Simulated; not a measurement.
C2H6BF2N can be A, `CN(BF)CF`, or B, `BCC(N)(F)F`.

Computed with an electronic-structure code on PBE0-D4/def2-TZVP structures; ΔE is electronic, products minus reactants. CCSD(T)/CBS is the MP2 limit (def2-TZVPP, def2-QZVPP) plus CCSD(T) − MP2 in def2-TZVPP, frozen cores. DFT in def2-TZVPP. Each species was taken in one conformer, which may not be the lowest.

A:

Z-matrix (Å, degrees):
```
C
N 1 1.449
H 1 1.092 2 111.0
H 1 1.095 2 110.7 3 120.4
H 1 1.089 2 109.5 3 -119.9
B 2 1.401 1 122.1 3 116.9
C 2 1.418 1 115.4 3 -60.5
F 6 1.335 2 119.8 1 -178.7
H 6 1.195 2 121.2 1 2.3
F 7 1.388 2 110.8 1 70.2
H 7 1.090 2 110.1 1 -170.6
H 7 1.095 2 110.8 1 -47.5
```

B:

```xyz
12

B     1.858   -0.471   -0.173
C     0.527    0.090    0.415
C    -0.721   -0.058   -0.434
N    -1.954    0.440    0.068
F    -0.905   -1.382   -0.692
F    -0.499    0.562   -1.626
H     1.911   -0.996   -1.243
H     2.855   -0.366    0.480
H     0.353   -0.382    1.391
H     0.674    1.152    0.653
H    -2.202   -0.025    0.931
H    -1.896    1.436    0.232
```

Q: Which is lower in electronic energy at CCSD(T)/CBS, and by how much? (Estimate.)

A: Computed: A, by 272.2 kJ/mol.

Q: Give E(B) − E(A) in kJ/mol with r2SCAN-D4, PBE-D4, CCSD/def2-TZVPP, CCSD(T)/def2-TZVPP, MP2/def2-TZVPP, ωB97M-V, HF/def2-TZVPP. (An estimate is asked.)

A: the program gave: r2SCAN-D4 265.8, PBE-D4 270.0, CCSD/def2-TZVPP 272.1, CCSD(T)/def2-TZVPP 272.8, MP2/def2-TZVPP 280.0, ωB97M-V 265.1, HF/def2-TZVPP 266.8. None reverses the order clearly.

Largest T1 diagnostic: 0.012.

In def2-TZVPP, CCSD(T) changes the Hartree–Fock value by +6.1 kJ/mol (the triples alone add +0.7 kJ/mol) and MP2 changes it by +13.2 kJ/mol.

Wall times of runs on species here (12 atoms): PBE0-D4/def2-TZVPP single point (2 runs), 2.7 to 2.8 s each; r2SCAN-D4/def2-TZVPP single point (2 runs), 4.4 s each; wB97M-V/def2-TZVPP single point (2 runs), 7.5 to 11 s each; MP2/def2-QZVPP single point (2 runs), 19 to 27 s each; PBE0-D4/def2-TZVP relaxation (2 runs), 28 to 39 s each; CCSD(T)/def2-TZVPP single point (2 runs), 3.4 to 3.5 min each. They ran on 4 threads of AMD EPYC 9R14 or Intel Xeon Platinum 8375C. The hosts were shared, so the times are rough. The program was a development build.
